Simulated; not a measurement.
All-electron atom: Ni+ in [Ne] 3s2 3p5.75 3d9 4s0.25 (fractional occupations, a model configuration).

All-electron calculation, scalar-relativistic Kohn-Sham, RPBE, spin-unpolarised, spherical densities, finite nucleus; Fermi nuclear charge, rms radius 3.7757 fm. Program: a radial shooting solver on a logarithmic mesh with Libxc functionals.

Energy parts (Ry):
part                       energy
total                 -3039.84062
kinetic                3082.03054
electron-nucleus      -7285.78307
Hartree                1290.74250
exchange-correlation   -126.83059

Orbitals (lengths in bohr, moments of r in powers of bohr; r(90%) holds 90 % of the orbital's charge):
1s: occ. 2; eigenvalue (Ry) -604.0904; <r^4> 0.00003980; <r^2> 0.003934; r(90%) 0.0966
2s: occ. 2; eigenvalue (Ry) -72.49838; <r^4> 0.008710; <r^2> 0.07073; r(90%) 0.379
2p: occ. 6; eigenvalue (Ry) -62.40973; <r^4> 0.006548; <r^2> 0.05685; r(90%) 0.352
3s: occ. 2; eigenvalue (Ry) -8.52268; <r^4> 0.6651; <r^2> 0.6377; r(90%) 1.11
3p: occ. 5.75; eigenvalue (Ry) -5.61090; <r^4> 0.9390; <r^2> 0.7258; r(90%) 1.21
3d: occ. 9; eigenvalue (Ry) -1.04104; <r^4> 6.768; <r^2> 1.489; r(90%) 1.86
4s: occ. 0.25; eigenvalue (Ry) -0.86794; <r^4> 113.2; <r^2> 8.255; r(90%) 4.06
4p: occ. 0; eigenvalue (Ry) -0.49646; <r^4> 352.7; <r^2> 14.48; r(90%) 5.39

The highest occupied level is 4s at -11.809 eV. Summed over all electrons, <r^2> = 21.40 bohr^2, which gives a Langevin (diamagnetic) susceptibility term of -16.9 x 10^-6 cm^3/mol.

Time and hardware: the calculation behind this took 0.14 s on one thread (processor not recorded).
